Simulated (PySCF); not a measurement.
**Molecular orbitals of SiAt**

r²SCAN at R = 2.560 Å; Si cc-pV(D+d)Z, At cc-pVDZ-PP with ECP60; scalar-relativistic core potentials (PySCF 2.14). State: ²Π (doublet), unpaired electrons π ↑. Only the outer orbitals are listed, counted within each symmetry, core potentials removing the inner ones.

```
spin  orbital  occ.  ε (eV)  on Si (%)            main shells (%)
   α       7σ     1  -19.98          5                    95 At s
   α       8σ     1  -12.10         79           78 Si s, 17 At p
   α       9σ     1   -7.44         48  52 At p, 29 Si p, 18 Si s
   α       4π     1   -7.20         12           87 At p, 12 Si p
   α       4π     1   -7.16         19           81 At p, 18 Si p
   α       5π     1   -4.50         81           81 Si p, 18 At p
   α       5π     0   -3.91         87           87 Si p, 12 At p
   α      10σ     0   -1.48         72           69 Si p, 27 At p
   α      11σ     0    5.03         76  32 Si s, 22 Si d, 22 Si p
   β       7σ     1  -19.94          4                    95 At s
   β       8σ     1  -11.38         72           70 Si s, 24 At p
   β       4π     1   -7.18         11           89 At p, 10 Si p
   β       9σ     1   -7.16         53  47 At p, 28 Si p, 24 Si s
   β       4π     1   -6.86          7                    93 At p
   β       5π     0   -3.68         88           88 Si p, 10 At p
   β       5π     0   -2.40         92                    92 Si p
   β      10σ     0   -1.11         73           68 Si p, 25 At p
```

Problem. Which are the highest filled and the lowest empty level, where do they sit, and how wide is the gap?

Solution. Highest filled α 5π at -4.50 eV (in %: 81 Si p, 18 At p); lowest empty α 5π at -3.91 eV (in %: 87 Si p, 12 At p); the gap at r²SCAN is 0.59 eV. Both belong to one degenerate shell, split only by its one-sided filling, so this is no excitation gap.

- bond order (Mayer): 1.38
- ⟨S²⟩: 0.758
- charge on Si (Mulliken, basis-dependent): 0.09
- charge on Si (Löwdin, basis-dependent): -0.02
- dipole moment (positive dipole means Si(−)At(+)): -0.24 D

Spin–orbit coupling is left out, which matters for elements this heavy, above all for dissociation energies. The state was picked by a PBE0 search and need not be the measured ground state.
